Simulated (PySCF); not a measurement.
H$_{3}$BF$_{2}$Si, singlet, geometry from GFN2-xTB; BLYP/6-31G, TDA in PySCF.

A correct input:

Input for PySCF:
```python
from pyscf import gto, scf, dft, tdscf

mol = gto.M(
    atom='''
B    -0.41716568    0.23206616   -0.27377458
F    -1.60242112   -0.32401038   -0.45036424
F    -0.34519680    1.42040412   -0.84679148
Si    1.07976019   -0.60868293    0.71986578
H     1.64365461    0.29810122    1.72553149
H     2.18232318   -0.97353314   -0.17758990
H     0.67176937   -1.83088150    1.41721193
''',
    basis='6-31g',
    verbose=4,
)

mf = dft.RKS(mol)
mf.xc = 'blyp'
mf.kernel()
td = mf.TDA()
td.nstates = 5
td.kernel()
td.analyze()
```

It converges to -515.78636 Eh.

Edit:
```diff
 td = mf.TDA()
-td.nstates = 5
+td.nstate = 5
 td.kernel()
```

Task: Predict the outcome of the edited job.

Result: td.nstate is no attribute, so the default of three states ran. The run ends without an error and gives excitation energies of 6.67, 7.05, 7.51 eV, where the correct input gives 6.67, 7.05, 7.51, 7.82, 8.81 eV.

Edit:
```diff
 mf.xc = 'blyp'
+mf.max_cycle = 2
 mf.kernel()
```

Task: What happens when this is run?

Result: The response ran on an unconverged SCF. The run doesn't converge: `WARN: Ground state SCF is not converged`.

Edit:
```diff
 mf.kernel()
-td = mf.TDA()
+td = mf.TDDFT_TDA()
 td.nstates = 5
```

Task: Predict the outcome of the edited job.

Result: The class name is misspelt. The run stops with an error: `AttributeError: 'RKS' object has no attribute 'TDDFT_TDA'`.
